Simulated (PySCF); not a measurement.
## How the electrostatic solvation energy scales with the dielectric constant

System: HGe, charge +1, singlet, geometry from GFN2-xTB (a state made from the parent by changing its charge). Level: PBE/6-31G* run with PySCF. Sums are taken with unrounded values, so a last digit can differ.

IEF-PCM at a fixed geometry gives E(solvent) - E(gas) = -65.26 kcal/mol in dimethylsulfoxide (ε = 46.826). Other solvents: methanol (ε = 32.613), 2-propanol (ε = 19.264), n-hexane (ε = 1.8819).

### Question
Estimate the other solvents by scaling with f(ε) = 1 - 1/ε (Born, for a charge).

### Answer
f = 0.9786 for dimethylsulfoxide; each estimate is -65.26 × f(ε)/0.9786.
| solvent | f(ε) | estimate (kcal/mol) | IEF-PCM run (kcal/mol) |
|---|---|---|---|
| methanol | 0.9693 | -64.64 | -64.63 |
| 2-propanol | 0.9481 | -63.22 | -63.21 |
| n-hexane | 0.4686 | -31.25 | -31.15 |
A sphere with this energy has the Born radius q²f/(2|ΔE|) = 2.49 Å. Cavity and dispersion terms are in neither column.
